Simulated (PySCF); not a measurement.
CH₇BS, singlet, geometry from GFN2-xTB; HF/6-31+G*, IEF-PCM(methanol) run with PySCF.

Here is a job for PySCF.
```python
from pyscf import gto, scf, solvent

mol = gto.Mole()
mol.atom = '''
    B    -0.609581   -0.589663   -0.667836
    H    -0.423362   -1.753744   -0.557983
    H    -1.747945   -0.264174   -0.664155
    C     0.337353    0.177482   -1.718720
    H     0.230220    1.263498   -1.686187
    H     0.074307   -0.128476   -2.729543
    H     1.397794   -0.049508   -1.592601
    S     0.008106    0.092068    1.190570
    H     1.318470   -0.044893    0.967477
    H     0.044611    1.387636    0.865371
'''
mol.basis = '6-31+g*'
mol.charge = 0
mol.spin = 0
mol.verbose = 4
mol.build()

mf = scf.RHF(mol)
mf = mf.PCM()
mf.with_solvent.method = 'IEF-PCM'
mf.with_solvent.eps = 32.613
mf.kernel()
```

Problem. What does PySCF print? Leave out banner, timings and long lists.

Solution. 
```
PySCF version 2.14.0

[INPUT] verbose = 4
[INPUT] num. atoms = 10
[INPUT] num. electrons = 34
[INPUT] charge = 0
[INPUT] spin (= nelec alpha-beta = 2S) = 0
[INPUT] symmetry False subgroup None
[INPUT] Mole.unit = angstrom
[INPUT] Symbol           X                Y                Z      unit          X                Y                Z       unit  Magmom
[INPUT]  1 B     -0.609581000000  -0.589663000000  -0.667836000000 AA   -1.151941140738  -1.114301575789  -1.262027136125 Bohr   0.0
[INPUT]  2 H     -0.423362000000  -1.753744000000  -0.557983000000 AA   -0.800038231548  -3.314095852599  -1.054435052163 Bohr   0.0
[INPUT]  3 H     -1.747945000000  -0.264174000000  -0.664155000000 AA   -3.303137330803  -0.499216509231  -1.255071054261 Bohr   0.0
[INPUT]  4 C      0.337353000000   0.177482000000  -1.718720000000 AA    0.637504777300   0.335392372040  -3.247910084812 Bohr   0.0
[INPUT]  5 H      0.230220000000   1.263498000000  -1.686187000000 AA    0.435052748397   2.387665178936  -3.186431624802 Bohr   0.0
[INPUT]  6 H      0.074307000000  -0.128476000000  -2.729543000000 AA    0.140419879138  -0.242784453580  -5.158088715224 Bohr   0.0
[INPUT]  7 H      1.397794000000  -0.049508000000  -1.592601000000 AA    2.641447838560  -0.093556560975  -3.009579715708 Bohr   0.0
[INPUT]  8 S      0.008106000000   0.092068000000   1.190570000000 AA    0.015318119966   0.173983304836   2.249851232123 Bohr   0.0
[INPUT]  9 H      1.318470000000  -0.044893000000   0.967477000000 AA    2.491547203455  -0.084835474910   1.828266561816 Bohr   0.0
[INPUT] 10 H      0.044611000000   1.387636000000   0.865371000000 AA    0.084302572143   2.622252000587   1.635314186141 Bohr   0.0

nuclear repulsion = 102.344770731746
number of shells = 40
number of NR pGTOs = 145
number of NR cGTOs = 72
basis = 6-31+g*
ecp = {}

******** <class 'pyscf.solvent._attach_solvent.PCMRHF'> ********
method = PCMRHF
initial guess = minao
damping factor = 0
level_shift factor = 0
DIIS = <class 'pyscf.scf.diis.CDIIS'>
diis_start_cycle = 1
diis_space = 8
diis_damp = 0
SCF conv_tol = 1e-09
SCF conv_tol_grad = None
SCF max_cycles = 50
direct_scf = True
direct_scf_tol = 1e-13
******** <class 'pyscf.solvent.pcm.PCM'> (In testing) ********

WARN: PCM is an experimental feature. It is still in testing.
Features and APIs may be changed in the future.

lebedev_order = 29 (302 grids per sphere)
eps = 32.613
frozen = False
Set gradient conv threshold to 3.16228e-05
Initial guess from minao.
PCM E_diel = -0.000358850922263089
Solvent Energy = -0.000358850922263089
init E= -464.249438396071
  HOMO = -0.316635926648007  LUMO = 0.0459338288233395  gap/eV = 9.86603
PCM E_diel = -0.0196189496631849
Solvent Energy = -0.0196189496631849
cycle= 1 E= -464.068339739404  delta_E= 0.181  |g|= 0.306  |ddm|= 2.31
  HOMO = -0.406244862095082  LUMO = 0.0581901477554791  gap/eV = 12.63792
PCM E_diel = -0.0142979275043736
Solvent Energy = -0.0142979275043736
cycle= 2 E= -464.107303121908  delta_E= -0.039  |g|= 0.0834  |ddm|= 0.418
  HOMO = -0.41293220950751  LUMO = 0.0601001338160008  gap/eV = 12.87187
PCM E_diel = -0.0140246977269534
Solvent Energy = -0.0140246977269534
cycle= 3 E= -464.110478129364  delta_E= -0.00318  |g|= 0.028  |ddm|= 0.161
  HOMO = -0.413506066943751  LUMO = 0.0602324381323629  gap/eV = 12.89108
PCM E_diel = -0.0137099297160313
Solvent Energy = -0.0137099297160313
cycle= 4 E= -464.110835532013  delta_E= -0.000357  |g|= 0.00582  |ddm|= 0.056
  HOMO = -0.415034431085947  LUMO = 0.0601523827249406  gap/eV = 12.93049
PCM E_diel = -0.0136219391562796
Solvent Energy = -0.0136219391562796
cycle= 5 E= -464.110854254391  delta_E= -1.87e-05  |g|= 0.00164  |ddm|= 0.0143
  HOMO = -0.414889418622024  LUMO = 0.0601652745696803  gap/eV = 12.92690
PCM E_diel = -0.0135919123125986
Solvent Energy = -0.0135919123125986
cycle= 6 E= -464.110856037572  delta_E= -1.78e-06  |g|= 0.000369  |ddm|= 0.00506
  HOMO = -0.414983297672394  LUMO = 0.0601613516814146  gap/eV = 12.92934
PCM E_diel = -0.0135823277581675
Solvent Energy = -0.0135823277581675
cycle= 7 E= -464.110856132203  delta_E= -9.46e-08  |g|= 8.35e-05  |ddm|= 0.00124
  HOMO = -0.414977924237085  LUMO = 0.0601615968602727  gap/eV = 12.92920
PCM E_diel = -0.0135792624512608
Solvent Energy = -0.0135792624512608
cycle= 8 E= -464.110856137709  delta_E= -5.51e-09  |g|= 1.64e-05  |ddm|= 0.000289
  HOMO = -0.414976026310297  LUMO = 0.0601616544357291  gap/eV = 12.92915
PCM E_diel = -0.0135786559163568
Solvent Energy = -0.0135786559163568
cycle= 9 E= -464.110856137955  delta_E= -2.46e-10  |g|= 5.06e-06  |ddm|= 5.98e-05
  HOMO = -0.414976656984777  LUMO = 0.0601616512889036  gap/eV = 12.92917
PCM E_diel = -0.0135785697137906
Solvent Energy = -0.0135785697137906
Extra cycle  E= -464.110856137972  delta_E= -1.73e-11  |g|= 2.09e-06  |ddm|= 1.1e-05
converged SCF energy = -464.110856137972
```
